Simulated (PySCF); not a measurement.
## Po⁺: ionisation energy

Po⁺ [Xe] 4f14 5d10 6s2 6p3 [6p1/2^2 6p3/2^1, M_J = 3/2] → Po²⁺ [Xe] 4f14 5d10 6s2 6p2 [6p1/2^2, M_J = 0], as a difference of total energies. Calculation: PySCF 2.14, in x2c-TZVPPall-2c with one added diffuse shell each of s, p, d, f type (12s12p10d4f, 126 functions); the two-component X2C-1e Hamiltonian. Correlated levels: [Xe] 4f14 frozen; the 42 highest virtual spinors dropped. "Screened" scales the spin-orbit matrix elements by Boettger's factors to mimic the two-electron term; Breit and QED terms are absent.

```json
{"method": "GHF (screened spin-orbit)", "ionisation energy (eV)": "15.707"}
{"method": "GMP2 (screened spin-orbit)", "ionisation energy (eV)": "16.148"}
{"method": "GCCSD (screened spin-orbit)", "ionisation energy (eV)": "16.034"}
{"method": "GCCSD(T) (screened spin-orbit)", "ionisation energy (eV)": "16.038"}
```

How much does correlation contribute at GCCSD(T) (screened spin-orbit)?

16.038 − (15.707) = 0.331 eV, measured against GHF (screened spin-orbit).

Errors of the correlated levels include the incompleteness of this basis and the frozen core.

The labels give the starting determinants; with spin-orbit coupling the two ends relaxed to ⟨J²⟩ = 3.78, ⟨L²⟩ = 1.12, ⟨S²⟩ = 2.92 and ⟨J²⟩ = 0.00, ⟨L²⟩ = 1.52, ⟨S²⟩ = 1.52.

For comparison: 19.3 ± 1.7 eV (semi-empirical (NIST evaluation); NIST Atomic Spectra Database, ionization energies).
